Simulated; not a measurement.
All values below come from an electronic-structure code with LDA/cc-pVTZ // PBE0-D3(BJ)/def2-TZVP.

Input:
```yaml
crystal:
  periodic: [false, false, false]
  atoms:
    - { symbol: F, position_ang: [1.331621, -0.233955, -0.000004] }
    - { symbol: Si, position_ang: [-0.064656, 0.559807, -0.000001] }
    - { symbol: H, position_ang: [-1.266964, -0.325852, 0.000005] }
basis:
  gaussian: { orbitals: cc-pVTZ }
hamiltonian:
  xc: lda
magnetization:
  spin_polarized: true
  initial_magnetization: 2
```

Output:

```
Functional definition: SPW92
481 factors; their error is unknown
mean field evaluation 1: about -10559.6626 eV, gradient 2.2e1 eV
mean field evaluation 2: about -10550.8551 eV, gradient 5.8e1 eV
mean field evaluation 4: about -10561.1570 eV, gradient 1.6e0 eV
mean field evaluation 8: about -10561.1780 eV, gradient 2.4e-2 eV
mean field evaluation 16: about -10561.1478 eV, gradient 1.4e-5 eV
mean field -10561.14777039 eV, -388.1150219589 hartree, gradient 1.4e-5 eV, S^2 2.001077; 0 other end points of the search recorded, 0 dependent functions left out
reference -10561.14779590 eV, -388.1150228962 hartree; 13, 11 occupied and 65, 67 virtual orbitals, 481 factors
Total energy: -10561.14779590 eV, -388.1150228962 hartree
```
